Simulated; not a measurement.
Si+, 13 electrons, occupied as [He] 2s2 2p5 3s2 3p1 4s1 (not the ground configuration). All-electron calculation, non-relativistic Kohn-Sham, Tao-Mo meta-GGA, spin-polarised, spherical densities, point nucleus; open shells are filled with parallel spins first; meta-GGA in the generalised Kohn-Sham scheme. Program: a radial shooting solver on a logarithmic mesh with Libxc functionals.

Local quantities along the radius. ELF = 1/(1 + alpha^2) is the electron localisation function; alpha = (tau - tau_W)/tau_unif compares the Pauli kinetic energy density with that of the uniform gas (summed over spins); 4 pi r^2 rho is in e/bohr; -r V(r) is the screened charge that the Kohn-Sham potential of spin up presents (atomic units).

| r (bohr) | ELF | alpha | 4 pi r^2 rho | -r V(r) |
|---|---|---|---|---|
| 0.009063 | 1.000 | 0.009233 | 1.428 | 13.71 |
| 0.0118 | 1.000 | 0.01024 | 2.242 | 13.61 |
| 0.01537 | 1.000 | 0.01174 | 3.441 | 13.49 |
| 0.02001 | 1.000 | 0.01402 | 5.125 | 13.33 |
| 0.02606 | 1.000 | 0.01770 | 7.342 | 13.12 |
| 0.03393 | 0.999 | 0.02403 | 10.00 | 12.86 |
| 0.04453 | 0.999 | 0.03633 | 12.84 | 12.51 |
| 0.05799 | 0.996 | 0.06144 | 15.04 | 12.10 |
| 0.07551 | 0.986 | 0.1210 | 15.87 | 11.60 |
| 0.09832 | 0.926 | 0.2825 | 14.78 | 10.97 |
| 0.128 | 0.641 | 0.7479 | 12.19 | 10.19 |
| 0.1667 | 0.253 | 1.718 | 9.729 | 9.345 |
| 0.2171 | 0.211 | 1.935 | 9.295 | 8.559 |
| 0.2827 | 0.493 | 1.015 | 11.18 | 7.719 |
| 0.3681 | 0.784 | 0.5246 | 13.19 | 6.900 |
| 0.4831 | 0.862 | 0.3993 | 12.37 | 5.882 |
| 0.6291 | 0.798 | 0.5026 | 8.479 | 4.958 |
| 0.8191 | 0.360 | 1.332 | 4.234 | 4.072 |
| 1.067 | 0.079 | 3.410 | 2.189 | 3.462 |
| 1.389 | 0.420 | 1.175 | 2.053 | 3.167 |
| 1.808 | 0.851 | 0.4180 | 1.897 | 2.791 |
| 2.355 | 0.566 | 0.8764 | 1.109 | 2.242 |
| 3.066 | 0.076 | 3.482 | 0.4824 | 1.847 |
| 3.993 | 0.361 | 1.331 | 0.3475 | 1.975 |
| 5.241 | 0.970 | 0.1749 | 0.2541 | 1.762 |
| 6.824 | 0.998 | 0.04342 | 0.09166 | 1.480 |
| 8.886 | 1.000 | 0.01751 | 0.01372 | 1.247 |
| 11.57 | 1.000 | 0.009903 | 0.0007189 | 1.107 |

On this mesh the ELF has minima near r = 0.19, 1.1, 3.1 bohr, which separate the shells, and maxima near 0.48 (0.86), 1.8 (0.85).

The calculation behind this took 0.18 s (wall time) on one thread (processor not recorded).
